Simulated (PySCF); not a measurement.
Species: Mo(C(NH2)Me)(CO)5, C₇H₅MoNO₅ (singlet state).
Geometry (PBE0-D3(BJ)/def2-SVP, Å), atoms numbered from 1 in this order:
```xyz
19
C7H5MoNO5 angstrom
Mo    -0.1363    0.0679   -0.9995
C      0.0110    0.0859    1.1945
C      0.8868   -0.8469    1.9684
N     -0.6639    0.9142    1.9588
H      0.5918   -1.8851    1.7524
H      1.9251   -0.7515    1.6163
H      0.8640   -0.6898    3.0622
H     -1.2936    1.5964    1.5500
H     -0.5853    0.9130    2.9756
C     -0.2580    0.0371   -3.0223
O     -0.3281    0.0233   -4.1678
C      1.9022    0.0624   -1.0951
O      3.0480    0.0517   -1.1284
C     -2.1698    0.0698   -0.8494
O     -3.3123    0.0804   -0.7505
C     -0.1385    2.1049   -1.0269
O     -0.1482    3.2523   -1.0396
C     -0.1316   -1.9730   -0.9679
O     -0.1261   -3.1192   -0.9461
```

The closed-shell ground state was solved at several levels (PySCF, density fitting, gas phase). Atoms past krypton carry effective core potentials; spin–orbit coupling is left out.

```tsv
level	basis functions	total energy (Eh)	HOMO (eV)	LUMO (eV)	gap (eV)	dipole (D)
CAM-B3LYP/def2-SVPD	349	-768.0916	-7.26	-0.59	6.67	6.55
wB97X-D/pcSseg-1 (def2-TZVP on Mo)	286	-768.6550	-7.79	0.11	7.90	6.67
```

**Question.** Estimate the row for PBE0/pcSseg-1 (def2-TZVP on Mo), a basis of 286 functions; the other rows only guide the guess.

**Answer.** Total energy -768.1126 Eh, HOMO -6.25 eV, LUMO -1.63 eV, gap 4.62 eV, dipole 6.55 D.

**Question.** Over all these levels, which gives the widest orbital gap and which the narrowest?

**Answer.** wB97X-D/pcSseg-1 (def2-TZVP on Mo) (range-separated hybrid) has the widest, 7.90 eV, and PBE0/pcSseg-1 (def2-TZVP on Mo) (global hybrid, 25 % exact exchange) the narrowest, 4.62 eV. The two share the basis. From the narrowest to the widest the HOMO moves by -1.54 eV and the LUMO by +1.74 eV.

**Question.** How far do the dipole and the HOMO energy spread over the levels?

**Answer.** The dipole runs from 6.55 to 6.67 D (mean 6.59 D) and the HOMO from -7.79 to -6.25 eV.

Note: wB97X-D ran without an empirical dispersion term, which enters the total energy and its gradient alone.

Wall times with 19 atoms in the input: wB97X-D/pcSseg-1 Mo:def2-TZVP NMR shielding, 76 s; PBE0/pcSseg-1 Mo:def2-TZVP NMR shielding, 87 s; TDDFT CAM-B3LYP/def2-SVPD, 2.4 min. They ran on 2 threads of Intel Xeon Platinum 8375C. This isn't a like-for-like benchmark. The hosts were shared with other jobs, which can slow a run.
